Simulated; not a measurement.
Born–Oppenheimer molecular dynamics of CH4Cl2Sn (8 atoms, charge 0, multiplicity 1). It starts at the highest image of a converged band. Of that band: Neighbouring images differ by up to 1.9 eV, so the band resolves the path poorly. A vibrational analysis at the climbing image gives one clearly imaginary mode, 1143i cm⁻¹: a first-order saddle point.

Computed with RKS B3LYP-D4/def2-SVP.

```yaml
ensemble: NVE (velocity Verlet)
time_step: 0.5 fs
steps_asked: 200
starting_velocities_drawn_for: 300 K
seed: 6862
```

First frame:

```xyz
8
Properties=species:S:1:pos:R:3
Sn -0.316 -0.020 0.598
H 0.748 0.035 1.919
C 2.124 0.010 0.439
H 2.401 -1.041 0.284
H 2.191 0.611 -0.481
H 2.703 0.479 1.245
Cl -0.582 1.875 -0.800
Cl -0.464 -1.949 -0.768
```

Q: How far do the bonds stretch over the last three quarters of this one trajectory? (Pairs bonded in most of those frames.)

A: 
```csv
bond,mean (Å),spread (Å),shortest,longest
Sn1–H2,1.882,0.177,1.57,2.14
Sn1–C3,2.204,0.126,2.01,2.39
Sn1–Cl7,2.391,0.014,2.36,2.41
Sn1–Cl8,2.424,0.047,2.35,2.49
C3–H4,1.103,0.026,1.05,1.15
C3–H5,1.106,0.024,1.07,1.15
C3–H6,1.105,0.026,1.06,1.16
```

Mean temperature of the second half: 1898 K. The conserved energy stayed within 0.29 meV per atom of its start (net change -0.14 meV per atom), so the integration is sound. The kinetic energy rose, since the run started high on the potential surface and went downhill. A run of 0.1 ps of so small a system gives no equilibrium averages. The orbitals stay closed-shell, which can raise the energy where a bond breaks towards radicals; this wasn't checked here.

The run took 9.4 min on 2 threads of Arm Neoverse V2, with other jobs on the host, peak memory 0.22 GiB.
